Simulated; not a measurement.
C7H18Sn⁺, that is SnMeEt3 with one electron fewer. Charge 1, multiplicity 2. Geometry r2SCAN-D4/def2-SVP, that of the neutral singlet; atoms count from 1.

```xyz
26

Sn   -0.009    0.011    0.018
C    -1.556    0.631    1.406
H    -1.232    1.517    1.974
H    -1.781   -0.176    2.120
H    -2.481    0.885    0.866
C     0.329    1.618   -1.413
C     0.753    2.929   -0.754
H    -0.603    1.752   -1.990
H     1.092    1.273   -2.132
H     0.912    3.733   -1.494
H    -0.007    3.294   -0.042
H     1.695    2.819   -0.191
C    -0.676   -1.789   -1.012
C    -1.957   -1.582   -1.817
H    -0.814   -2.575   -0.249
H     0.148   -2.130   -1.662
H    -2.285   -2.508   -2.321
H    -2.794   -1.252   -1.178
H    -1.830   -0.817   -2.601
C     1.815   -0.398    1.136
C     1.670   -1.558    2.119
H     2.097    0.531    1.662
H     2.619   -0.597    0.406
H     2.602   -1.741    2.683
H     0.877   -1.370    2.861
H     1.415   -2.500    1.606
```

In the def2 sets Sn takes a core potential; there is no spin–orbit coupling.

Estimate the Mulliken populations from the PBE0/def2-TZVP orbitals of the program.


```
atom  charge (e)  spin (α − β)
 Sn1        0.80          0.11
  C2       -0.61         -0.01
  H3        0.18          0.00
  H4        0.17          0.00
  H5        0.18          0.00
  C6       -0.38          0.16
  C7       -0.39          0.00
  H8        0.17          0.02
  H9        0.17          0.00
 H10        0.18          0.02
 H11        0.16          0.00
 H12        0.14          0.00
 C13       -0.39          0.12
 C14       -0.40          0.01
 H15        0.16          0.00
 H16        0.17          0.00
 H17        0.19          0.03
 H18        0.16          0.00
 H19        0.15          0.00
 C20       -0.32          0.43
 C21       -0.40          0.01
 H22        0.19          0.01
 H23        0.19          0.00
 H24        0.21          0.06
 H25        0.17          0.00
 H26        0.17          0.01
```
Mulliken values depend strongly on the basis.

Where does the spin sit?

Summed by element: Sn 0.11, C 0.73, H 0.16, of 1 unpaired in all. Largest on single atoms: C20 0.43, C6 0.16, C13 0.12.

And the Mayer bond orders between heavy atoms (over 0.3)?

Sn1–C2 0.96 (2.17 Å); Sn1–C6 0.83 (2.18 Å); Sn1–C13 0.84 (2.18 Å); Sn1–C20 0.63 (2.18 Å); C6–C7 1.02 (1.53 Å); C13–C14 1.00 (1.53 Å); C20–C21 1.05 (1.53 Å).
